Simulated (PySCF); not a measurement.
C4H9O2 (SMILES [CH2]OCC(C)O), doublet, geometry from GFN2-xTB; BHANDHLYP/6-31G in PySCF.

Starting point, a job that works:

The PySCF input:
```python
from pyscf import gto, scf, dft

mol = gto.Mole()
mol.atom = '''
    C     2.44720157   -1.02129477   -0.29635060
    O     1.31676909   -0.31157840   -0.56482361
    C     0.46231554   -0.08512686    0.52738208
    C    -0.78380904    0.65705136    0.03786570
    C    -1.61114882   -0.21861877   -0.89911877
    O    -1.50405380    1.02912239    1.19478465
    H     2.49622399   -1.62128075    0.59445259
    H     3.01296153   -1.27236533   -1.17078493
    H     0.96125851    0.52642872    1.29154708
    H     0.16494208   -1.03486274    0.99342648
    H    -0.45069934    1.55649950   -0.50506031
    H    -1.99146486   -1.08315486   -0.35897983
    H    -2.45194472    0.34093376   -1.30519436
    H    -0.98589222   -0.55808424   -1.71957734
    H    -2.34446278    1.41346813    0.92181169
'''
mol.basis = '6-31g'
mol.spin = 1
mol.verbose = 3
mol.build()

mf = dft.UKS(mol)
mf.xc = 'bhandhlyp'
mf.kernel()
```

It converges to -307.91772 Eh.

Edit:
```diff
 mf = dft.UKS(mol)
-mf.xc = 'bhandhlyp'
+mf.xc = '50*HF + 0.5*B88, LYP'
 mf.kernel()
```

What does the program do after this edit?

Exact exchange was typed in per cent. The run doesn't converge: `SCF not converged.`.

Edit:
```diff
 mf = dft.UKS(mol)
-mf.xc = 'bhandhlyp'
+mf = mf.define_xc_('0.5*HF + 0.5*B88, LYP', xctype='GGA')
 mf.kernel()
```

What happens when this is run?

The hybrid was given through define_xc_ with an HF term. The run ends without an error, but the exact-exchange term is dropped: -287.95986 Eh against -307.91772 Eh for the correct input.
